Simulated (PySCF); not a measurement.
**Ti(CH2SiH3)4: computed shieldings and shifts**

Ti(CH2SiH3)4, C4H20Si4Ti, point group C1.

Cartesian coordinates in Å; atom numbers follow the order of the lines, from 1:
```xyz
29

Ti    0.0077   -0.0147   -0.0020
C     0.0254   -0.0403    2.0457
Si   -1.6509   -0.0993    2.8739
H     0.6353   -0.9233    2.3176
H     0.5767    0.8679    2.3568
H    -2.3988    1.1657    2.5868
H    -2.4635   -1.2395    2.3424
H    -1.5662   -0.2569    4.3608
C     1.9349   -0.0234   -0.6944
Si    2.9538    1.5017   -0.3246
H     2.4078   -0.9218   -0.2530
H     1.8497   -0.1820   -1.7868
H     2.2789    2.7269   -0.8575
H     3.1016    1.6688    1.1563
H     4.3276    1.4431   -0.9182
C    -0.9453    1.6760   -0.6569
Si   -0.9270    1.9490   -2.5078
H    -1.9863    1.6020   -0.2880
H    -0.4488    2.5125   -0.1282
H     0.4795    1.9862   -3.0199
H    -1.6320    0.8202   -3.1945
H    -1.5968    3.2248   -2.9179
C    -0.9861   -1.6660   -0.6955
Si   -0.4235   -3.3210   -0.0292
H    -2.0494   -1.4881   -0.4434
H    -0.8837   -1.6381   -1.7977
H     1.0186   -3.5460   -0.3666
H    -0.5533   -3.3575    1.4615
H    -1.2054   -4.4691   -0.5893
```

GIAO calculations in PySCF 2.14 on the PBE0-D3(BJ)/def2-SVP structure: isolated species, non-relativistic, equivalent atoms averaged; basis pcSseg-1 (pcSseg-2 on Ti).

(1) Give the isotropic shieldings (ppm) with B3LYP, PBE, PBE0.

(2) And the chemical shifts, against references computed in the same way?

(3) Which part of the shielding of Ti1 depends on the functional?

Results:

(1) 
| atoms | environment | B3LYP | PBE | PBE0 |
| --- | --- | --- | --- | --- |
| Ti1 | Ti bonded to 4 C | -2267 | -2271 | -2193 |
| Si3/Si10/Si17/Si24 | silicon bonded to C, 3 H | 413.1 | 411.8 | 426.0 |
| C2/C9/C16/C23 | carbon bonded to Si, Ti, 2 H | 99.5 | 103.6 | 106.9 |
| H6/H7/H8/H13/H14/H15/H20/H21/H22/H27/H28/H29 | hydrogen on a silicon bonded to C | 27.25 | 26.85 | 27.05 |
| H4/H5/H11/H12/H18/H19/H25/H26 | hydrogen on a carbon bonded to Si, Ti | 29.06 | 28.64 | 28.93 |
| HOMO–LUMO gap (eV) | – | 5.40 | 3.36 | 5.91 |

(2) 
```json
{"atoms": "Ti1", "nucleus, reference": "49Ti, TiCl4", "B3LYP": "1266", "PBE": "1284", "PBE0": "1253"}
{"atoms": "Si3/Si10/Si17/Si24", "nucleus, reference": "29Si, TMS", "B3LYP": "-75.2", "PBE": "-77.2", "PBE0": "-74.0"}
{"atoms": "C2/C9/C16/C23", "nucleus, reference": "13C, TMS", "B3LYP": "79.7", "PBE": "76.5", "PBE0": "77.5"}
{"atoms": "H6/H7/H8/H13/H14/H15/H20/H21/H22/H27/H28/H29", "nucleus, reference": "1H, TMS", "B3LYP": "4.14", "PBE": "4.35", "PBE0": "4.22"}
{"atoms": "H4/H5/H11/H12/H18/H19/H25/H26", "nucleus, reference": "1H, TMS", "B3LYP": "2.32", "PBE": "2.56", "PBE0": "2.33"}
```

(3) Diamagnetic: B3LYP 1613, PBE 1614, PBE0 1612 ppm; paramagnetic: B3LYP -3880, PBE -3886, PBE0 -3805 ppm. The diamagnetic part, set mainly by inner electrons, hardly moves; the paramagnetic part goes with low-lying magnetically allowed excitations and carries the spread.

Wall time of the runs with 29 atoms in the input: B3LYP/pcSseg-1 Ti:pcSseg-2 NMR shielding, 3.3 min; PBE/pcSseg-1 Ti:pcSseg-2 NMR shielding, 3.8 min; PBE0/pcSseg-1 Ti:pcSseg-2 NMR shielding, 4.5 min. They ran on 2 threads of Intel Xeon Platinum 8259CL. The times give a sense of scale, and aren't a controlled comparison. The hosts were shared, so the times are rough.
